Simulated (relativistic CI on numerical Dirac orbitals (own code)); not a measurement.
# Electric-dipole transitions in Cf42+

These numbers are calculated, not measured: Dirac-Coulomb-Breit CI, separate exchange-only KLI orbitals for each configuration, model QED, unscaled Slater integrals (own radial code, finite nucleus).

Configuration list (outside the closed core [Ar] 3d10): 4s2.4p6.4d10.4f10, 4s2.4p6.4d9.4f11, 4s2.4p6.4d10.4f9.5s, 4s2.4p6.4d8.4f12, 4s2.4p6.4d10.4f8.5s2, 4s2.4p5.4d10.4f11, 4s.4p6.4d10.4f11, 4s2.4p4.4d10.4f12, 4s2.4p5.4d9.4f12, 4p6.4d10.4f12, 4s.4p6.4d9.4f12. Levels of other configurations are missing.

```tsv
λ vac (Å)	Lower	Upper	A (s⁻¹)	E lower (cm⁻¹)	E upper (cm⁻¹)
34.726	4s2.4p6.4d10.4f10 5I_8 [1]	4s2.4p6.4d10.4f9.5s 5M°_9 [190]	2.19e+06	0	2879697
34.795	4s2.4p6.4d10.4f10 5I_8 [1]	4s2.4p6.4d10.4f9.5s 3K°_8 [184]	2.73e+06	0	2873995
35.023	4s2.4p6.4d10.4f10 5I_8 [1]	4s2.4p6.4d10.4f9.5s 5I°_7 [170]	1.08e+06	0	2855298
35.235	4s2.4p6.4d10.4f10 5I_8 [1]	4s2.4p6.4d10.4f9.5s 3L°_9 [166]	9.05e+05	0	2838071
35.278	4s2.4p6.4d10.4f10 3G_5 [2]	4s2.4p6.4d10.4f9.5s 5H°_6 [196]	2.07e+06	51990	2886621
35.467	4s2.4p6.4d10.4f10 3D_2 [3]	4s2.4p6.4d10.4f9.5s 5F°_3 [189]	2.67e+06	60024	2879529
35.498	4s2.4p6.4d10.4f10 3G_5 [2]	4s2.4p6.4d10.4f9.5s 5H°_5 [182]	1.74e+06	51990	2869078
35.621	4s2.4p6.4d10.4f10 3G_5 [2]	4s2.4p6.4d10.4f9.5s 3G°_4 [173]	1.82e+06	51990	2859351
35.789	4s2.4p6.4d10.4f10 3H_6 [4]	4s2.4p6.4d10.4f9.5s 3I°_7 [188]	2.01e+06	84573	2878766
35.846	4s2.4p6.4d10.4f10 3G_5 [2]	4s2.4p6.4d10.4f9.5s 7H°_6 [167]	1.11e+06	51990	2841709
35.852	4s2.4p6.4d10.4f10 5I_8 [1]	4s2.4p6.4d10.4f9.5s 3K°_8 [148]	1.06e+06	0	2789279
36.195	4s2.4p6.4d10.4f10 3F_4 [6]	4s2.4p6.4d10.4f9.5s 5H°_5 [182]	3.01e+06	106298	2869078
36.276	4s2.4p6.4d10.4f10 3F_4 [6]	4s2.4p6.4d10.4f9.5s 5G°_5 [177]	2.23e+06	106298	2862906
36.316	4s2.4p6.4d10.4f10 5I_8 [1]	4s2.4p6.4d10.4f9.5s 3K°_8 [135]	9.81e+05	0	2753600
36.350	4s2.4p6.4d10.4f10 5I_7 [7]	4s2.4p6.4d10.4f9.5s 3K°_7 [194]	4.70e+06	131930	2882972
36.366	4s2.4p6.4d10.4f10 3F_4 [5]	4s2.4p6.4d10.4f9.5s 7H°_5 [169]	2.20e+06	98526	2848365
36.427	4s2.4p6.4d10.4f10 1D_2 [8]	4s2.4p6.4d10.4f9.5s 5F°_2 [199]	6.47e+06	143661	2888897
36.469	4s2.4p6.4d10.4f10 5I_7 [7]	4s2.4p6.4d10.4f9.5s 3K°_8 [184]	1.26e+06	131930	2873995
36.525	4s2.4p6.4d10.4f10 3H_6 [4]	4s2.4p6.4d10.4f9.5s 3I°_7 [164]	1.25e+06	84573	2822445
36.533	4s2.4p6.4d10.4f10 5I_8 [1]	4s2.4p6.4d10.4f9.5s 5K°_9 [128]	1.14e+06	0	2737263
36.575	4s2.4p6.4d10.4f10 3H_6 [4]	4s2.4p6.4d10.4f9.5s 3H°_5 [163]	1.45e+06	84573	2818651
36.632	4s2.4p6.4d10.4f10 5I_7 [7]	4s2.4p6.4d10.4f9.5s 3I°_6 [175]	2.48e+06	131930	2861771
36.684	4s2.4p6.4d10.4f10 3H_6 [4]	4s2.4p6.4d10.4f9.5s 3H°_6 [158]	2.48e+06	84573	2810521
36.719	4s2.4p6.4d10.4f10 5I_7 [7]	4s2.4p6.4d10.4f9.5s 5I°_7 [170]	1.82e+06	131930	2855298
36.804	4s2.4p6.4d10.4f10 3H_6 [4]	4s2.4p6.4d10.4f9.5s 3G°_5 [154]	1.95e+06	84573	2801640
36.978	4s2.4p6.4d10.4f10 5F_5 [10]	4s2.4p6.4d10.4f9.5s 3G°_4 [195]	3.17e+06	179914	2884251
37.272	4s2.4p6.4d10.4f10 5F_5 [10]	4s2.4p6.4d10.4f9.5s 5G°_5 [177]	2.90e+06	179914	2862906
37.292	4s2.4p6.4d10.4f10 3G_4 [11]	4s2.4p6.4d10.4f9.5s 5G°_4 [178]	4.59e+06	183767	2865287
37.886	4s2.4p6.4d10.4f10 3D_2 [3]	4s2.4p6.4d10.4f9.5s 3F°_3 [120]	4.65e+06	60024	2699547
37.917	4s2.4p6.4d10.4f10 3G_5 [2]	4s2.4p6.4d10.4f9.5s 3F°_4 [118]	2.17e+06	51990	2689331
38.078	4s2.4p6.4d10.4f10 3D_2 [3]	4s2.4p6.4d10.4f9.5s 3F°_2 [117]	7.10e+06	60024	2686223
38.156	4s2.4p6.4d10.4f10 3D_2 [3]	4s2.4p6.4d10.4f9.5s 3D°_3 [116]	2.84e+06	60024	2680862
38.732	4s2.4p6.4d10.4f10 3G_5 [2]	4s2.4p6.4d10.4f9.5s 3G°_5 [113]	6.23e+06	51990	2633867
38.740	4s2.4p6.4d10.4f10 1L_8 [29]	4s2.4p6.4d10.4f9.5s 3L°_8 [168]	3.57e+06	265097	2846382
38.842	4s2.4p6.4d10.4f10 3F_4 [6]	4s2.4p6.4d10.4f9.5s 3D°_3 [116]	5.66e+06	106298	2680862
38.972	4s2.4p6.4d10.4f10 5I_8 [1]	4s2.4p6.4d10.4f9.5s 7H°_8 [108]	6.66e+05	0	2565952
39.014	4s2.4p6.4d10.4f10 3G_5 [2]	4s2.4p6.4d10.4f9.5s 5G°_6 [111]	3.16e+06	51990	2615182
39.125	4s2.4p6.4d10.4f10 1D_2 [8]	4s2.4p6.4d10.4f9.5s 3F°_3 [120]	4.10e+06	143661	2699547
39.442	4s2.4p6.4d10.4f10 3F_4 [5]	4s2.4p6.4d10.4f9.5s 3G°_5 [113]	5.12e+06	98526	2633867
39.516	4s2.4p6.4d10.4f10 3H_6 [4]	4s2.4p6.4d10.4f9.5s 5G°_6 [111]	1.20e+06	84573	2615182
39.564	4s2.4p6.4d10.4f10 3F_4 [6]	4s2.4p6.4d10.4f9.5s 3G°_5 [113]	2.42e+06	106298	2633867
39.766	4s2.4p6.4d10.4f10 3F_4 [6]	4s2.4p6.4d10.4f9.5s 3F°_4 [112]	5.66e+06	106298	2620996
39.928	4s2.4p6.4d10.4f10 3H_6 [4]	4s2.4p6.4d10.4f9.5s 3I°_7 [109]	9.49e+05	84573	2589109
40.005	4s2.4p6.4d10.4f10 3F_4 [6]	4s2.4p6.4d10.4f9.5s 5F°_5 [110]	2.33e+06	106298	2605962
40.062	4s2.4p6.4d10.4f10 1D_2 [8]	4s2.4p6.4d10.4f9.5s 3P°_2 [114]	4.38e+06	143661	2639812
```

Terms are leading LS components. Brackets give the number of a level in order of energy, since labels repeat. The list gives strong lines, with weight on those to low levels, without lines whose two gauges differ by over a factor of 2.5, among the lowest 200 of 2989 levels, so that lines to higher ones, which can be the strongest, are missing. Levels whose partners in the same complex of configurations lie outside the list can be far off, and so can their lines. Rates are taken at the computed energies, electric ones in the length gauge.

At this charge energies of transitions that change n are usually good to better than 1 %, and those within a shell (Δn = 0) to a few per cent.

LS names give the leading component of a level, which can be under half, so a name can repeat, a term be missing and a line seem to break the LS rules.

Time and hardware: the run behind this took 1.2 s on one thread (processor not recorded).
